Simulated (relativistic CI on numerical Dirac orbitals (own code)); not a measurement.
What each ingredient does to the levels of Sg⁷⁺

Base calculation: Dirac-Coulomb-Breit CI, separate exchange-only KLI orbitals for each configuration, model QED, unscaled Slater integrals.

Configurations in the expansion (outside the closed core [Xe] 4f14 5d10): 5f13.6s2.6p6, 5f14.6s2.6p5, 5f13.6s2.6p5.6d, 5f12.6s2.6p6.6d, 5f12.6s2.6p6.7s, 5f13.6s2.6p5.6f, 5f12.6s2.6p6.5g, 5f13.6s2.6p5.7s, 5f14.6s.6p6, 5f13.6s.6p6.6d, 5f12.6s2.6p6.7p, 5f13.6s2.6p5.6g, 5f13.6s2.6p5.7p, 5f12.6s2.6p6.6f, 5f11.6s2.6p6.6d.7p, 5f12.6s2.6p6.7d, 5f13.6s.6p6.6f, 5f12.6s2.6p6.8s, 5f11.6s2.6p6.7s.7p, 5f13.6s2.6p5.7d, 5f12.6s2.6p6.8p. Double excitations out of closed p, d and f shells are left out; levels of such configurations are missing from the list, as are those of other unlisted configurations, and high levels can miss mixing partners.

The lowest level and the first level of each name with at least 55 % of one term (blank where a level has no safe partner in the second run):

| Level | Base (cm⁻¹) | Shift (cm⁻¹) |
| --- | --- | --- |
| 5f13.6s2.6p6 2F°_7/2 | 0 | 0 |
| 5f14.6s2.6p5 2P°_3/2 | 23014 | -143082 |
| 5f13.6s2.6p6 2F°_5/2 | 29113 | -29113 |
| 5f14.6s2.6p5 2P°_1/2 | 252573 | -372641 |
| 5f13.6s2.6p5.6d 4D_7/2 | 282800 | -16461 |
| 5f12.6s2.6p6.6d 4F_9/2 | 284293 |  |
| 5f13.6s2.6p5.6d 4I_15/2 | 308742 | -31780 |
| 5f12.6s2.6p6.6d 4K_17/2 | 312942 |  |
| 5f13.6s2.6p5.6d 4H_13/2 | 315434 |  |
| 5f12.6s2.6p6.6d 4I_15/2 | 323941 |  |

At this charge configurations can still be misplaced by up to about 7 % of their energy. Levels and lines within the n = 5 or 6 shells can be off by up to 10 % or somewhat more, and those that change n by about 2 %, since core polarisation is missing. Levels that differ in their count of f electrons can be misplaced by several ten thousand cm⁻¹, since the correlation energy of f electrons is missing or only estimated; rates across such gaps can be off by orders of magnitude.

One thing was changed in a second run, which moved the levels as shown. Which?
A. configuration mixing switched off
B. non-relativistic limit
C. valence Slater integrals scaled by 0.9
D. QED terms removed
E. Breit term removed

B. Non-relativistic limit. Without relativity the fine structure collapses and s electrons lose their extra binding.

LS names give the leading component of a level, which can be under half, so a name can repeat, a term be missing and a line seem to break the LS rules.

Time and hardware: of two timed runs behind this, the shorter took 6.2 s of wall time and the longer 7.8 s, on one thread of Arm Neoverse V1. The hosts were shared with other jobs.
